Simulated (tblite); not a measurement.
Start geometry of `[SiH2]C(C)=S` [radical] from a force field or distance geometry (Å):
```
atom  x, y, z in Å
C1    -1.2796   -0.0468    0.0552
C2     0.0542    0.6031   -0.0870
Si3    1.5470   -0.3708    0.4613
S4     0.2382    1.9266   -0.6072
H5    -1.4131   -0.3066    1.1355
H6    -1.2423   -1.0271   -0.4886
H7    -2.0740    0.6107   -0.3328
H8     2.7793    0.3045    0.0523
H9     1.4039   -1.6875   -0.2140
```

Problem. What comes out of this run: GFN2-xTB geometry optimisation, gas phase (tblite 0.8.0)?

Solution. 
```
atom  x, y, z in Å
C1    -1.3120   -0.0793    0.0258
C2     0.0494    0.5382   -0.0939
Si3    1.5932   -0.4017    0.0246
S4     0.1981    2.2010   -0.3182
H5    -1.5649   -0.2349    1.0764
H6    -1.3588   -1.0445   -0.4773
H7    -2.0571    0.5882   -0.4021
H8     2.8638    0.2846   -0.0739
H9     1.6020   -1.8455    0.2133
```

The energy falls by 1.626 eV over 58 L-BFGS steps, the largest force on an atom goes from 14.37 to 0.008 eV/Å, and the atoms move by 0.275 Å rms after alignment. The bond that changes most is C2=S4 (ends: carbon bonded to C, S and Si; sulfur bonded to C), which lengthens by 0.251 Å. Bonds longer at the end by more than 0.005 Å: 2 of 8; shorter: 6. Among the angles that change most is C2–Si3–H9, from 104.6° to 121.9°. Among the dihedrals that turn most is S4–C2–Si3–H9, from -130° to 180°. Rotational constants go from 6720, 3744, 2471 to 6157, 3460, 2246 MHz. The orientation of the end geometry is arbitrary; only internal coordinates are fixed.

Time: 0.24 s. Hardware: an Arm Neoverse V1 with one thread, shared host with 64 logical CPUs at a one-minute load of 19.

GFN2-xTB frequencies show an imaginary mode (33i cm⁻¹), so the point is no minimum at that level. 2 starts were optimised and ended at 0.00 and 0.07 kcal/mol (GFN2-xTB); the lowest of these is shown.

The numbers are calculated, not measured.
